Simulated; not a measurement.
The numbers below are computed, except where a source is named.
All-electron atom: Cr3+ in [Ne] 3s2 3p4 3d5 (not the ground configuration).

Level of theory: non-relativistic Kohn-Sham, PBE, spin-polarised, spherical densities, point nucleus; open shells are filled with parallel spins first (a radial shooting solver on a logarithmic mesh with Libxc functionals).

Energy parts (eV):
total: -28281.653
kinetic: 28260.768
electron-nucleus: -66354.073
Hartree: 11104.356
exchange-correlation: -1292.704

Orbitals (lengths in bohr, moments of r in powers of bohr; r(max) is where P^2 peaks; r(90%) holds 90 % of the orbital's charge):
orbital  occ.  eigenvalue (eV)       <r^4>  r(90%)     <r^2>   r(max)
1s up       1        -5881.953  0.00007801   0.114  0.005525  0.04224
1s down     1        -5881.134  0.00007797   0.114  0.005524  0.04224
2s up       1        -701.9791     0.01877   0.459    0.1035   0.2460
2s down     1        -698.9544     0.01848   0.457    0.1029   0.2458
2p up       3        -603.5518     0.01434   0.428   0.08375   0.1985
2p down     3        -600.7824     0.01407   0.426   0.08314   0.1984
3s up       1        -116.2085       1.313    1.32    0.9093   0.7774
3s down     1        -106.6154       1.399    1.34    0.9319   0.7797
3p up       3         -88.3026       1.732    1.42     1.013   0.7898
3p down     1         -78.9961       1.923    1.46     1.055   0.7939
3d up       5         -43.5332       4.131    1.75     1.399   0.7807
3d down     0         -35.2481       5.949    1.92     1.636   0.7974

The highest occupied level is 3d up at -43.533 eV. Spin moment in Bohr magnetons: 7. The spin density at the nucleus is -1.099 e/bohr^3 (1s -0.762, 2s -1.704, 3s 1.367), a Fermi contact field of -57.6 T. Virial ratio -V/T = 2.00074. Summed over all electrons, <r^2> = 13.65 bohr^2, which gives a Langevin (diamagnetic) susceptibility term of -10.8 x 10^-6 cm^3/mol. The electron density at the nucleus is 9329 e/bohr^3.

Cost: the run behind this took 0.13 s of wall time on one thread (processor not recorded).
